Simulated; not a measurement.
Input (PBE-QIDH/def2-TZVPD):

Input:
```yaml
crystal:
  periodic: [false, false, false]
  atoms:
    - {symbol: N, position_ang: [-0.00000000, 0.00000000, -0.00000000]}
    - {symbol: H, position_ang: [1.02518092, -0.02305353, -0.01265764]}
    - {symbol: H, position_ang: [-0.49240386, 0.89923605, 0.02450653]}
    - {symbol: H, position_ang: [-0.53277706, -0.87618252, -0.01184889]}
basis:
  gaussian:
    orbitals: def2-TZVPD
hamiltonian:
  xc: {name: PBE-QIDH}
total_charge: 1
magnetization: {spin_polarized: true, initial_magnetization: 1}
correlation: {electrons: outside_noble_gas}
```

Output:

```
Functional definition: PBE-QIDH
integrals: 0.02 GiB planned
473 factors; integrals over basis functions are off by at most 1.4e-3 eV
mean field: 0.15 GiB planned
mean field evaluation 1: about -1522.4373 eV, gradient 3.1e1 eV
mean field evaluation 2: about -1522.4370 eV, gradient 3.1e1 eV
mean field evaluation 4: about -1525.8037 eV, gradient 9.4e-1 eV
mean field evaluation 8: about -1525.8113 eV, gradient 1.5e-2 eV
mean field evaluation 16: about -1525.8113 eV, gradient 4.3e-6 eV
mean field -1525.81126555 eV, -56.0725297770 hartree, gradient 4.3e-6 eV, S^2 0.757284; 0 other end points of the search recorded, 0 dependent functions left out
1 core orbitals not correlated
reference -1525.81127047 eV, -56.0725299578 hartree; 4, 3 occupied and 59, 60 virtual orbitals, 473 factors
second order -5.19383767 eV of doubles, -0.00000000 eV of singles
Total energy: -1527.54254970 eV, -56.1361532958 hartree
```
